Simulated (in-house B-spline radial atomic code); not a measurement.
Orbital energies and mean radii along the 108-electron series, configuration [Rn] 5f14 6d6 7s2. The effective charge is n√(-2ε), a non-relativistic measure. Computed with an all-electron radial atomic-structure program (B-spline basis): Dirac-Hartree-Fock, average of the configuration, finite nuclei.

For ions that NIST doesn't list, the configuration is carried over from the isoelectronic series.

| ion | Z | energy of 6d3/2 (Eh) | mean radius of 6d3/2 (bohr) | energy of 7s1/2 (Eh) | mean radius of 7s1/2 (bohr) | effective charge of 6d3/2 |
| --- | --- | --- | --- | --- | --- | --- |
| Hs | 108 | -0.3841 | 1.955 | -0.36182 | 2.8806 | 5.2588 |
| Mt+ | 109 | -0.79133 | 1.7822 | -0.69488 | 2.5839 | 7.5482 |
| Ds2+ | 110 | ? | ? | ? | ? | ? |
| Rg3+ | 111 | ? | ? | ? | ? | ? |
| Cn4+ | 112 | ? | ? | ? | ? | ? |
| Fl6+ | 114 | -3.6467 | 1.3438 | -3.0529 | 1.8485 | 16.204 |
| Mc7+ | 115 | -4.348 | 1.2903 | -3.6411 | 1.7616 | 17.693 |
| Lv8+ | 116 | -5.0877 | 1.2424 | -4.2652 | 1.6844 | 19.139 |
| Ts9+ | 117 | -5.8647 | 1.1991 | -4.925 | 1.6151 | 20.549 |
| Og10+ | 118 | -6.6781 | 1.1597 | -5.62 | 1.5522 | 21.928 |

(1) Fill in the row of Ds2+.

(2) Fill in the row of Rg3+.

(3) Fill in the row of Cn4+.

(4) How does the screening of 6d3/2 change?

Results:

(1) energy of 6d3/2 (Eh): -1.2639; mean radius of 6d3/2 (bohr): 1.6557; energy of 7s1/2 (Eh): -1.0813; mean radius of 7s1/2 (bohr): 2.368; effective charge of 6d3/2: 9.5393.

(2) energy of 6d3/2 (Eh): -1.7907; mean radius of 6d3/2 (bohr): 1.5562; energy of 7s1/2 (Eh): -1.5137; mean radius of 7s1/2 (bohr): 2.1999; effective charge of 6d3/2: 11.355.

(3) energy of 6d3/2 (Eh): -2.3658; mean radius of 6d3/2 (bohr): 1.4741; energy of 7s1/2 (Eh): -1.9879; mean radius of 7s1/2 (bohr): 2.0629; effective charge of 6d3/2: 13.051.

(4) Z less the effective charge goes from 102.74 at Z = 108 to 96.07 at Z = 118.

Time and hardware: 10 timed runs behind this needed 1.3 to 2.1 s of wall time each (median 1.9 s), on one thread (processor not recorded).
